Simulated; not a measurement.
Someone proposes this structure and relaxes it. Ga(Me)(NH2) (intended: SMILES [CH3][Ga][NH2]), all coordinates scaled by 0.88.

```xyz
8

Ga     0.4230     0.2787     0.9166
C     -0.2234     1.1165    -0.6750
H     -1.0767     1.5192    -0.5075
H     -0.3103     0.4201    -1.3265
H      0.3925     1.7815    -0.9834
N      0.4055    -1.3869     0.7817
H     -0.2865    -1.7809     0.3706
H      0.6759    -1.9482     1.4236
```
Charge 0, spin multiplicity 2.

The numbers are results of PBE0/def2-TZVP, unrestricted, not measurements.

After 10 energy evaluations the energy has fallen by 58.0 kcal/mol and the intended bonds are there. The end point (C1): very flat minimum (lowest mode 16 cm⁻¹; its symmetry is not resolved).

Final geometry:
Bonds (Å): Ga1–C2 1.997, Ga1–N6 1.833, C2–H3 1.092, C2–H4 1.093, C2–H5 1.090, N6–H7 1.009, N6–H8 1.006; angles (°): C2–Ga1–N6 117.6, Ga1–C2–H3 109.4, Ga1–C2–H4 109.4, Ga1–C2–H5 110.6, H3–C2–H4 109.3, H3–C2–H5 108.4, H4–C2–H5 109.6, Ga1–N6–H7 124.1, Ga1–N6–H8 124.2, H7–N6–H8 111.7.

At the end point <S²> = 0.75. Bonds are judged by distance (1.2 times the sum of covalent radii, 1.32 for bridging hydrogen, 1.5 where pieces are held stiffly; atoms across a flat four-ring of two O, N, S or halogen bridges, and doubly bridged s-block atoms, are not joined).
